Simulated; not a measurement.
Program: an electronic-structure code.

Input:

```yaml
crystal:
  periodic: [false, false, false]
  atoms:
    - { symbol: B, position_ang: [-0.132218, -0.412308, -0.172531] }
    - { symbol: H, position_ang: [-0.104321, -1.073686, 0.812118] }
    - { symbol: F, position_ang: [0.97745, 0.226279, -0.552946] }
    - { symbol: "N", position_ang: [-1.283786, -0.285438, -0.936555] }
    - { symbol: H, position_ang: [-2.133829, -0.763755, -0.716181] }
    - { symbol: H, position_ang: [-1.316378, 0.24896, -1.78398] }
    - { symbol: "N", position_ang: [-0.170576, 2.575453, 1.280968] }
    - { symbol: H, position_ang: [-1.049361, 2.282757, 0.881845] }
    - { symbol: H, position_ang: [0.552206, 2.198765, 0.687287] }
    - { symbol: H, position_ang: [-0.086088, 2.111074, 2.172374] }
basis:
  gaussian: { orbitals: "6-31G*" }
hamiltonian:
  xc: { name: BHLYP }
neb:
  order_check: false
  images: 8
  f_tol: 0.05
  max_iterations: 8
  climbing: false
  final_atoms:
    - { symbol: B, position: [-0.13236812, 0.68072585, -0.69928022] }
    - { symbol: H, position: [-0.33000212, 0.13729578, 3.32989661] }
    - { symbol: F, position: [1.04647204, 0.26855512, -1.19003869] }
    - { symbol: "N", position: [-1.29526488, 0.01934396, -1.13449574] }
    - { symbol: H, position: [-1.24633243, -0.74977355, -1.77100769] }
    - { symbol: H, position: [-2.21712693, 0.22563602, -0.81056693] }
    - { symbol: "N", position: [-0.12151522, 1.74423273, 0.22617066] }
    - { symbol: H, position: [-0.94241116, 2.16614195, 0.6080613] }
    - { symbol: H, position: [0.72871101, 2.21287321, 0.46476234] }
    - { symbol: H, position: [-0.23706319, 0.40306992, 2.64889734] }
  initial_path: idpp
```

Run as:

```bash
$ dft run input.yaml --threads 1 --pin off --max-ram 2048MiB --backend cpu --events-out ev --progress --plain --runs-dir out
```

Question: What happens when this is run?

Answer: The program refused the input.

```
Error: 10 input errors — fix all and re-run
  1. invalid value for `neb.final_atoms`: atom 0 takes position alone, and under basis.gaussian position_ang alone
  2. invalid value for `neb.final_atoms`: atom 1 takes position alone, and under basis.gaussian position_ang alone
  3. invalid value for `neb.final_atoms`: atom 2 takes position alone, and under basis.gaussian position_ang alone
  4. invalid value for `neb.final_atoms`: atom 3 takes position alone, and under basis.gaussian position_ang alone
  5. invalid value for `neb.final_atoms`: atom 4 takes position alone, and under basis.gaussian position_ang alone
  6. invalid value for `neb.final_atoms`: atom 5 takes position alone, and under basis.gaussian position_ang alone
  7. invalid value for `neb.final_atoms`: atom 6 takes position alone, and under basis.gaussian position_ang alone
  8. invalid value for `neb.final_atoms`: atom 7 takes position alone, and under basis.gaussian position_ang alone
  9. invalid value for `neb.final_atoms`: atom 8 takes position alone, and under basis.gaussian position_ang alone
 10. invalid value for `neb.final_atoms`: atom 9 takes position alone, and under basis.gaussian position_ang alone
```

Time and hardware: the BHLYP/6-31G* path search behind this (10 atoms in its input) lasted 0.03 s of wall time on one thread of Arm Neoverse V1. The host was shared, so the time is rough. The program was a development build.
